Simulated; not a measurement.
The polonium ion Po+, 83 electrons, occupied as [Hg] 6p2 7d1 (not the ground configuration).

Method: Dirac Kohn-Sham, PBE, spin-unpolarised, spherical densities, point nucleus; open shells fill j = l - 1/2 first; computed with a radial shooting solver on a logarithmic mesh with Libxc functionals.

Energy parts (eV):
| part | energy |
|---|---|
| total | -605373.65 |
| kinetic | 711597.14 |
| electron-nucleus | -1536775.94 |
| Hartree | 230871.70 |
| exchange-correlation | -11066.56 |

Orbitals (lengths in bohr, moments of r in powers of bohr; r(max) is where P^2 peaks):
orbital	occ.	eigenvalue (eV)	r(max)	<r^2>	<r>	small-component weight
1s1/2	2	-93128.37	0.009468	0.0003352	0.01553	1.03e-01
2s1/2	2	-16803.24	0.05545	0.005014	0.06464	2.40e-02
2p1/2	2	-16149.27	0.04041	0.003516	0.05291	2.40e-02
2p3/2	4	-13692.23	0.04836	0.004695	0.06208	2.10e-02
3s1/2	2	-4087.968	0.1561	0.03246	0.1681	8.09e-03
3p1/2	2	-3792.805	0.1452	0.02944	0.1587	8.04e-03
3p3/2	4	-3240.751	0.1612	0.03573	0.1754	7.15e-03
3d3/2	4	-2760.066	0.1250	0.02715	0.1521	7.04e-03
3d5/2	6	-2643.535	0.1293	0.02885	0.1571	6.80e-03
4s1/2	2	-961.3026	0.3500	0.1545	0.3698	2.82e-03
4p1/2	2	-832.4717	0.3472	0.1562	0.3704	2.72e-03
4p3/2	4	-695.5161	0.3793	0.1866	0.4052	2.38e-03
4d3/2	4	-486.7474	0.3697	0.1921	0.4079	2.17e-03
4d5/2	6	-461.2014	0.3793	0.2024	0.4189	2.09e-03
4f5/2	6	-189.7124	0.3325	0.2162	0.4261	1.73e-03
5s1/2	2	-185.1634	0.7540	0.7347	0.8100	7.90e-04
4f7/2	8	-183.7350	0.3369	0.2222	0.4321	1.70e-03
5p1/2	2	-139.8586	0.7870	0.8318	0.8595	7.01e-04
5p3/2	4	-112.7214	0.8622	1.010	0.9469	5.91e-04
5d3/2	4	-48.9807	0.9817	1.520	1.149	4.03e-04
5d5/2	6	-45.5272	1.011	1.625	1.188	3.79e-04
6s1/2	2	-29.8226	1.768	4.422	1.986	1.44e-04
6p1/2	2	-19.5986	2.022	6.097	2.325	1.03e-04
6p3/2	0	-16.4837	2.255	7.554	2.589	8.28e-05
7d3/2	1	-2.9653	9.479	101.9	9.575	8.87e-06
7d5/2	0	-2.9158	9.618	104.0	9.660	9.03e-06

The highest occupied level is 7d3/2 at -2.965 eV. The configuration is held as typed, so some empty levels lie below it. The density falls to 0.001 e/bohr^3 at r = 3.97 bohr.

Timing: the run behind this took 0.23 s (wall time) on one thread (processor not recorded).
